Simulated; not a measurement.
All-electron atom: Ds in [Rn] 5f14 6d9 7s1 (a chosen configuration; the ground configuration is not known).

Calculated with a radial shooting solver on a logarithmic mesh with Libxc functionals: scalar-relativistic Kohn-Sham, B86b exchange with PBE correlation, spin-unpolarised, spherical densities, point nucleus.

Energy parts (hartree):
| part | energy |
|---|---|
| total | -44804.1721 |
| kinetic | 59349.9445 |
| electron-nucleus | -119522.2339 |
| Hartree | 16031.6275 |
| exchange-correlation | -663.5102 |

Orbitals (lengths in bohr, moments of r in powers of bohr; r(max) is where P^2 peaks):
orbital  occ.  eigenvalue (hartree)    r(max)      <r^2>   <1/r>       <r^4>
1s          2             -6770.946  0.005465  0.0001479   182.8   6.828e-08
2s          2             -1366.265   0.03530   0.002160   42.98   8.429e-06
2p          6             -1032.001   0.03265   0.002233   30.60  0.00001010
3s          2             -363.8541    0.1021    0.01406   15.30   0.0003006
3p          6             -274.6327    0.1106    0.01680   11.96   0.0004422
3d         10             -219.9134   0.09152    0.01432   10.80   0.0003552
4s          2             -102.6117    0.2265    0.06296   6.673    0.005646
4p          6             -73.80493    0.2531    0.07955   5.423    0.009136
4d         10             -52.97125    0.2558    0.08581   4.858     0.01113
4f         14             -33.33128    0.2160    0.07804   4.502     0.01027
5s          2             -25.92332    0.4529     0.2451   3.143     0.08325
5p          6             -16.42866    0.5187     0.3295   2.566      0.1528
5d         10              -8.92258    0.5715     0.4266   2.186      0.2673
6s          2              -4.38758    0.9071      1.050   1.406       1.553
5f         14              -2.04411    0.6396     0.6611   1.729      0.7532
6p          6              -1.93436     1.109      1.698   1.066       4.247
7s          1              -0.29845     2.209      7.905  0.4822       100.8
6d          9              -0.20932     1.494      4.502  0.6729       40.11

The highest occupied level is 6d at -5.696 eV. Summed over all electrons, <r^2> = 79.54 bohr^2, which gives a Langevin (diamagnetic) susceptibility term of -63 x 10^-6 cm^3/mol.

The run behind this took 0.3 s of wall time on one thread (processor not recorded).
